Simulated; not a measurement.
Reactions of H4MgO2Si (`[OH][Mg][O][SiH3]`).

Isolated molecules relaxed with PBE0-D4/def2-TZVP; ΔE leaves out vibrations. CCSD(T)/CBS adds triple-zeta CCSD(T) − MP2 to the extrapolated MP2 energy (def2 sets, frozen cores). This one scheme is used for every species. DFT in def2-TZVPP. For Mg outer-core shells are correlated without core-valence functions, which leaves a few kJ/mol of doubt a bond. Each species was taken in one conformer, which may not be the lowest.

```
                                                                                                   reaction  LDA (SPW92) (eV)  HF/CBS(def2) (eV)  CCSD(T)/def2-SVP (eV)  B2PLYP (eV)
                                                    `[OH][Mg][O][SiH3]` + CH₃OH → `C[O][Mg][O][SiH3]` + H₂O              0.00               0.01                  -0.04         0.02
                                           `[OH][Mg][O][SiH3]` + `CB(N)O` → `CB(N)O[SiH3]` + `[OH][Mg][OH]`              0.32               0.40                   0.42         0.35
                                                    `[OH][Mg][O][SiH3]` + CH₃SH → `C[S][Mg][O][SiH3]` + H₂O              0.01               0.09                   0.14         0.09
                                                      `[OH][Mg][O][SiH3]` + H–F → `[OH][Mg][F]` + `O[SiH3]`             -0.28              -0.26                  -0.27        -0.27
                                                   `[OH][Mg][O][SiH3]` + `NN` → `NN[SiH3]` + `[OH][Mg][OH]`              0.68               1.03                   0.86         0.87
`[OH][Mg][O][SiH3]` + `[OH][Al]([O][SiH3])[O][SiH3]` → `[SiH3][O][Al]([O][SiH3])[O][SiH3]` + `[OH][Mg][OH]`              0.17               0.12                   0.17         0.15
                            `[OH][Mg][O][SiH3]` + `[NH2][AlH][OH]` → `[OH][AlH][NH][SiH3]` + `[OH][Mg][OH]`              0.65               0.88                   0.70         0.75
                                      `[OH][Mg][O][SiH3]` + `CO[SiH2]S` → `C[O][Mg][OH]` + `[SiH3]O[SiH2]S`              0.15               0.17                   0.14         0.17
                                                 `[OH][Mg][O][SiH3]` + `NBF` → `FBN[SiH3]` + `[OH][Mg][OH]`              0.78               0.98                   0.86         0.87
                                                     `[OH][Mg][O][SiH3]` + H₂O → `[OH][Mg][OH]` + `O[SiH3]`              0.33               0.44                   0.45         0.37
```

Question: Give the CCSD(T)/CBS values in the same order. (Estimate.)

Answer: the program gave: -0.02, 0.35, 0.03, -0.18, 0.88, 0.17, 0.74, 0.19, 0.85, 0.44 eV.

Largest T1 diagnostic: 0.012, for `FBN[SiH3]`.

Wall times of runs on species here (2 to 16 atoms): PBE0-D4/def2-TZVPP single point (23 runs), 0.15 to 6 s each on 2 to 8 threads, plus one NVIDIA H100 GPU for one of the runs; CCSD(T)/def2-SVP single point (23 runs), 0.15 to 11 s each on 2 to 8 threads, plus one NVIDIA H100 GPU for one of the runs; CCSD(T)/def2-TZVPP single point (23 runs), 0.25 s to 5.1 min each on 2 to 8 threads, plus one NVIDIA H100 GPU for 5 of the runs; PBE0-D4/def2-TZVP relaxation (23 runs), 0.76 s to 2 min each on 2 to 8 threads, plus one NVIDIA H100 GPU for 3 of the runs; PBE0-D4/def2-TZVP vibrational analysis (23 runs), 0.8 s to 2.8 min each on 2 to 8 threads, plus one NVIDIA H100 GPU for 3 of the runs. They ran on various AMD EPYC, Arm Neoverse and Intel Xeon processors (where recorded). Some hosts and some GPUs were shared, so the times are rough. The program was a development build.
